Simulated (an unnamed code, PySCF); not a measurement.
Energy difference 2 R1 → P1 + P2, each structure at its B3LYP-D3(BJ)/def2-TZVP stationary point, reached from a drawn start (curvature not checked).
P1, Br3Ti (SMILES [Br][Ti]([Br])[Br]) (charge 0, multiplicity 2):
| atom | x (Å) | y (Å) | z (Å) |
|---|---|---|---|
| Ti | 0.0004 | -0.0003 | -0.0005 |
| Br | 2.3543 | -0.0093 | -0.0090 |
| Br | -1.1684 | 2.0428 | -0.0017 |
| Br | -1.1862 | -2.0332 | 0.0111 |
R1, Br2Ti (SMILES [Br][Ti][Br]) (charge 0, multiplicity 3):
```xyz
3

Ti     0.0000     0.0000    -0.0002
Br     2.4030    -0.0043     0.0109
Br    -2.4030     0.0043    -0.0107
```
P2, BrTi (SMILES [Ti][Br]) (charge 0, multiplicity 4, Z-matrix in Å and degrees):
```
Ti
Br 1 2.4240
```

| level | reaction energy (kJ/mol) | cost |
|---|---|---|
| HF/def2-SVP | 154.6 | - |
| PBE-D3(BJ)/def2-TZVPP | 19.7 | ×1 |
| PBE-D4/def2-TZVPP | 17.6 | ×1 |
| BLYP-D4/def2-TZVPP | 20.4 | ×0.8 |
| revPBE-D4/def2-TZVPP | 15.4 | ×0.7 |
| r2SCAN-D3(BJ)/def2-TZVPP | 32.8 | ×0.9 |
| B3LYP/def2-TZVPP | 60.0 | ×0.7 |
| B3LYP-D4/def2-TZVPP | 48.6 | ×0.7 |
| PBE0/def2-TZVPP | 58.9 | ×1 |
| PBE0-D4/def2-TZVPP | 52.9 | ×1 |
| CAM-B3LYP-D3(BJ)/def2-TZVPP | 75.6 | ×0.8 |
| B2PLYP/def2-TZVPP | 66.7 | ×1 |
| MP2/def2-TZVPP | 77.4 | - |
| MP2/CBS(def2-TZVPP, def2-QZVPP) | 78.9 | - |
| SCS-MP2/def2-SVP | 96.1 | - |
| SCS-MP2/def2-TZVPP | 84.2 | - |
| CCSD/def2-SVP | 111.4 | - |
| CCSD/def2-TZVPP | 100.9 | - |
| CCSD(T)/def2-SVP | 88.8 | ×0.7 |
| MP2/CBS(def2-TZVPP, def2-QZVPP) + ΔCCSD(T)/def2-TZVPP | 83.3 | ×3 |

P less R. No zero-point or thermal terms; open shells are unrestricted; no spin–orbit coupling. The spin states of the d-block species are the ones drawn and need not be the lowest.

Correlated levels freeze the cores. In cc and def2 sets filled d and f shells under p-block atoms count as core. CBS(a, b) extrapolates the correlation energy as X⁻³ and adds the Hartree–Fock energy of set b.

Programs: the unnamed code with Gaussian orbitals; PySCF for the D3/D4 terms. All values are computed, each at the level named.

Costs are rough ratios of core time to PBE/def2-TZVPP (about 6 min over the structures, on one shared machine); a dash marks a level with no comparable run of its own.
